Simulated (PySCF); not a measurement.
# EPR parameters of C4H10NOSi2

C4H10NOSi2 (doublet state).
SMILES with atom numbers: `[CH:1]#[C:2][Si@@H:3]([NH:4][CH3:5])[SiH2:6][O:7][CH2:8]` (hydrogens: H9 on C1; H10 on Si3; H11 on N4; H12, H13, H14 on C5; H15, H16 on Si6; H17, H18 on C8)

Structure used (GFN2-xTB), in Å, numbered top down from 1:
```
atom  x, y, z in Å
C1     0.745   -2.951    0.963
C2     0.220   -1.988    0.469
Si3   -0.487   -0.462   -0.325
N4    -1.928   -0.191    0.584
C5    -2.779    0.960    0.419
Si6    0.877    1.390   -0.084
O7     2.315    1.102   -0.807
C8     3.244    0.159   -0.664
H9     1.186   -3.800    1.402
H10   -0.720   -0.880   -1.734
H11   -2.454   -1.003    0.872
H12   -2.161    1.834    0.220
H13   -3.489    0.846   -0.410
H14   -3.349    1.140    1.333
H15    1.115    1.758    1.323
H16    0.535    2.601   -0.832
H17    4.017    0.132   -1.406
H18    3.102   -0.639    0.041
```

The hyperfine couplings belong to this conformer and change with its torsions.

Theory: UKS B3LYP, pcH-1 on C H N O Si, non-relativistic, mean-field spin-orbit, GIAO (PySCF 2.14.0). The structure is a single GFN2-xTB conformer in the gas phase; no vibrational or solvent corrections. The geometry wasn't refined by DFT: couplings that depend on bond lengths, twists or pyramidal angles can differ widely from those at the functional's own minimum. The SCF solution wasn't tested for stability.

- g1, g2, g3: 2.00212, 2.00340, 2.00405
- g_iso: 2.00319
- Form of g: rhombic: the two nearest values differ by 34 % of g3 − g1
- ⟨S²⟩: 0.7534 (exact 0.7500)
- α and β electrons: 39, 38
- HOMO–LUMO gap, α and β orbitals: 3.62, 5.47 eV
- Basis functions: 320

Isotropic coupling and dipolar principal values T1 to T3, in G; ρ(0) is the spin density at the nucleus (MHz turned into gauss with g_iso; 10 G = 1 mT):

| atom | isotope | a_iso | of which spin–orbit | T1 | T2 | T3 | Mulliken spin population | ρ(0) (bohr⁻³) |
| --- | --- | --- | --- | --- | --- | --- | --- | --- |
| C1 | 13C | 0.2 | 0.0 | -0.2 | -0.2 | 0.4 | 0.01 | 0.0004 |
| C2 | 13C | 0.6 | 0.0 | -0.1 | -0.1 | 0.2 | 0.00 | 0.0016 |
| Si3 | 29Si | -3.9 | 0.0 | -0.7 | 0.3 | 0.4 | 0.01 | 0.0122 |
| N4 | 14N | 0.1 | 0.0 | 0.0 | 0.0 | 0.0 | 0.00 | 0.0008 |
| C5 | 13C | 0.0 | 0.0 | 0.0 | 0.0 | 0.1 | 0.00 | 0.0000 |
| Si6 | 29Si | 1.1 | 0.0 | -0.7 | 0.2 | 0.5 | 0.00 | -0.0033 |
| O7 | 17O | -5.4 | 0.0 | -20.1 | 9.8 | 10.3 | 0.10 | 0.0252 |
| C8 | 13C | 34.5 | 0.0 | -28.2 | -27.5 | 55.7 | 0.96 | 0.0860 |
| H9 | 1H | -0.1 | 0.0 | -0.3 | -0.2 | 0.5 | 0.00 | -0.0001 |
| H10 | 1H | 0.1 | 0.0 | -0.4 | -0.4 | 0.7 | 0.00 | 0.0001 |
| H11 | 1H | 0.2 | 0.0 | -0.1 | -0.1 | 0.3 | 0.00 | 0.0001 |
| H12 | 1H | 0.0 | 0.0 | -0.2 | -0.2 | 0.3 | 0.00 | 0.0000 |
| H13 | 1H | 0.0 | 0.0 | -0.1 | -0.1 | 0.2 | 0.00 | 0.0000 |
| H14 | 1H | 0.0 | 0.0 | -0.1 | -0.1 | 0.2 | 0.00 | 0.0000 |
| H15 | 1H | 3.9 | 0.0 | -0.8 | -0.7 | 1.5 | 0.01 | 0.0025 |
| H16 | 1H | -1.0 | 0.0 | -1.0 | -0.7 | 1.6 | 0.00 | -0.0007 |
| H17 | 1H | -21.7 | 0.0 | -13.3 | 0.0 | 13.3 | -0.04 | -0.0136 |
| H18 | 1H | -21.7 | 0.0 | -13.3 | 0.0 | 13.3 | -0.04 | -0.0136 |

Largest spin populations (Mulliken): C8 (+0.96) and O7 (+0.10). C8 is the only atom above +0.15. The angles at C8 add up to 358.9°, so it is planar; its axial dipolar tensor and the negative couplings of its protons fit spin in a p orbital normal to that plane.

Under fast tumbling the dipolar parts average out, and these isotropic splittings remain: 1 × 1H (H17, I = 1/2, 2 lines) with 2.17 mT, 1 × 1H (H18, I = 1/2, 2 lines) with 2.17 mT, 1 × 1H (H15, I = 1/2, 2 lines) with 0.39 mT and 1 × 1H (H16, I = 1/2, 2 lines) with 0.10 mT.

H17 and H18 aren't averaged: C8 is flat or nearly so (angle sum 359°), and its turn about the short C8–O7 bond (1.33 Å) is taken as slow.

The 17O coupling of O7 (-15.2 MHz) shows only in satellite lines or after enrichment, since that isotope makes up about 0.038 % of natural oxygen.

The 13C coupling of C8 (96.6 MHz) shows only in satellite lines or after enrichment, since that isotope makes up about 1.07 % of natural carbon.

The spin density at the nucleus, in bohr⁻³, is negative for H17 (-0.0136), H18 (-0.0136) and Si6 (-0.0033), for instance. A restricted open-shell determinant has no negative spin density anywhere; here it arises because α and β orbitals differ (spin polarisation).

Time: 2.3 min wall (with the writing of density and orbital grids); peak memory 1.1 GiB. Hardware: Arm Neoverse V1, one thread, shared host with 32 logical CPUs at a one-minute load of 8.9.
